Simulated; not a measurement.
The geometry has Oh symmetry (within 0.05 Å) and had no frequency check at the DFT level, so a distortion to lower symmetry isn't ruled out.

Z-matrix (Å, degrees):
```
O
Si 1 1.6608
O 2 1.6608 1 109.85
Si 3 1.6608 2 147.65 1 60.47
O 4 1.6608 3 109.85 2 -60.47
Si 5 1.6608 4 147.65 3 60.47
O 6 1.6608 5 109.85 4 -60.47
Si 7 1.6608 6 147.65 5 60.47
O 8 1.6608 7 109.85 6 60.47
Si 9 1.6608 8 147.65 7 -60.47
O 10 1.6608 9 109.85 8 60.47
O 10 1.6608 11 109.85 9 120.94
Si 12 1.6608 10 147.65 11 -60.47
O 13 1.6608 12 109.85 10 60.47
Si 14 1.6608 13 147.65 12 -60.47
O 15 1.6608 14 109.85 13 -60.47
Si 11 1.6608 10 147.65 12 60.47
O 17 1.6608 11 109.85 10 -60.47
O 2 1.6608 1 109.85 8 60.47
O 17 1.6608 18 109.85 15 -60.47
H 13 1.4800 14 109.09 15 180.00
H 6 1.4800 7 109.09 8 -180.00
H 10 1.4800 11 109.09 17 180.00
H 4 1.4800 3 109.09 2 -180.00
H 2 1.4800 1 109.09 8 180.00
H 17 1.4800 18 109.09 15 -180.00
H 8 1.4800 9 109.09 10 180.00
H 15 1.4800 16 109.09 4 -180.00
```
Charge 0, spin multiplicity 1.

Question: Predict the HOMO, vertical ionisation energy (Delta-SCF) and LUMO from PBE-D3(BJ)/def2-SVP.

Answer: 
```json
{
 "HOMO": "-7.20 eV",
 "vertical ionisation energy (Delta-SCF)": "9.25 eV",
 "LUMO": "-0.38 eV"
}
```
